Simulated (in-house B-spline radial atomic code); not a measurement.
**RPA and G0W0 on PBEsol: Og⁷⁺**

Configuration [Rn] 5f14 6d10 7s1, highest spin, mean-field start PBEsol. Computed with a B-spline radial code for spherical atoms: all electrons, scalar-relativistic (spin-free one-electron X2C), finite nucleus, each spin shell either full or empty, empty states to l = 9 with an (l + 1/2)⁻⁴ tail; G0W0 by contour deformation at full frequency.

The configuration is carried over from the isoelectronic series.

Without the two-electron picture change, the correlation of inner shells comes somewhat too large for so heavy an element.

Command:
```bash
python run_gw.py task.json out
```
Settings (radii: box in bohr, nucleus in fm):
```
Z                        118
electrons                111
configuration            [Rn] 5f14 6d10 7s1
hamiltonian              x2c
method                   pbesol
lmax                     9
rms_radius               6.13519
spin_polarised           True
box_radius               8.41
intervals                65
```

Cost of the run: 24 s on 1 thread of Arm Neoverse N1, with other jobs on the host.

Energies (hartree):

| term | value |
| --- | --- |
| mean-field total | -54304.05801 |
| Hartree-Fock functional on these orbitals | -54296.70704 |
| direct second order | -12.654 |
| second-order exchange | 3.0315 |
| SOSEX correction | 2.893 |

Task: What is the RPA correlation energy, and what remains with SOSEX?

Result: RPA gives -11.275 hartree (-2.76 eV per electron); RPA + SOSEX gives -8.3817, and the second-order doubles -9.6224 hartree (no singles). SOSEX takes back 26 % of the RPA value.

Quasi-particle levels (eV):

| level | occupied | mean field | Σx - vxc | Σc | QP weight | G0W0 |
| --- | --- | --- | --- | --- | --- | --- |
| 7s up | yes | -101.22 | -5.00 | ? | ? | ? |
| 6d down | yes | -113.06 | -8.12 | -0.70 | 0.918 | -121.88 |
| 6d up | yes | -113.63 | -8.59 | -0.52 | 0.903 | -122.73 |
| 7s down | no | -100.17 | 8.81 | -3.02 | 0.967 | -94.38 |

G0W0 = mean field + (Σx - vxc) + Σc, with Σc (partial-wave tail included) taken at the quasi-particle energy. Only the outer levels were computed. Levels of low weight are left out.

Task: Where does G0W0 put 7s up?

Result: At -108.15 eV, with Σc = -1.93 eV and a quasi-particle weight of 0.965.
